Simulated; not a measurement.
Species: the neon ion Ne3+. Configuration: 1s1 2s2 2p3 3s1 (not the ground configuration). Method: scalar-relativistic Kohn-Sham, LDA (Slater exchange, Perdew-Wang correlation), spin-polarised, spherical densities, point nucleus; open shells are filled with parallel spins first; computed with a radial shooting solver on a logarithmic mesh with Libxc functionals.

Unscreened Slater integrals over Kohn-Sham orbitals (cm^-1). They are taken over the spin-up orbitals.

integral     value
F0(3s,3s)    93146
F0(3s,2p)   122700
G1(3s,2p)    10696
F0(3s,2s)   120960
G0(3s,2s)   8541.6
F0(3s,1s)   136090
G0(3s,1s)   4800.9
F0(2p,2p)   309280
F2(2p,2p)   144350
F0(2p,2s)   287580
G1(2p,2s)   167810
F0(2p,1s)   428720
G1(2p,1s)    67460
F0(2s,2s)   273360
F0(2s,1s)   385010
G0(2s,1s)    33250
F0(1s,1s)  1348300

Derived for the open shells (J is the average intra-shell exchange parameter used in DFT+U). 2p: J = F2/5 = 28870 cm^-1.

The calculation behind this took 0.07 s of wall time on one thread (processor not recorded).
